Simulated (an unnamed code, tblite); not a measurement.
Cost and result up the ladder for W(NMe)Cl4 (CH₃Cl₄NW) (10 atoms). Charge 0, multiplicity 1. Geometry: PBE-D4/def2-SVP.

```xyz
10

W    -1.329    0.045   -0.142
N     0.383   -0.003    0.034
C     1.786   -0.057    0.189
H     2.045   -0.432    1.203
H     2.229   -0.740   -0.568
H     2.227    0.955    0.059
Cl   -1.608    1.150   -2.178
Cl   -1.897    2.055    0.897
Cl   -2.061   -1.034    1.792
Cl   -1.774   -1.939   -1.286
```

The unnamed code on 4 threads of Arm Neoverse V1 on a shared host; xTB runs through tblite. Times are rough, summed over both states, and most runs start from the orbitals of an earlier one. No level here is sound enough to serve as a yardstick. The other state is a doublet.

In the def2 sets W takes a core potential; there is no spin–orbit coupling. The xTB rows come from tblite. LC-ωPBE has ω = 0.4 bohr⁻¹.

Run but left out: HF/def2-SVP, MP2/def2-SVP, CCSD/def2-SVP, CCSD(T)/def2-SVP (singlet: restricted singlet, unstable towards broken spin symmetry).

Raw xTB energies of ions are shifted by several eV.

```csv
level,functions,wall time,vertical IE (eV),remarks
GFN1-xTB,59,–,14.96,–
GFN2-xTB,56,–,13.89,–
LC-ωPBE/def2-TZVP,268,51 s,10.95,restricted SCF unstable in HF (singlet)
PBE0-D4/def2-TZVP (with forces),268,71 s,10.19,restricted SCF unstable in HF (singlet)
```
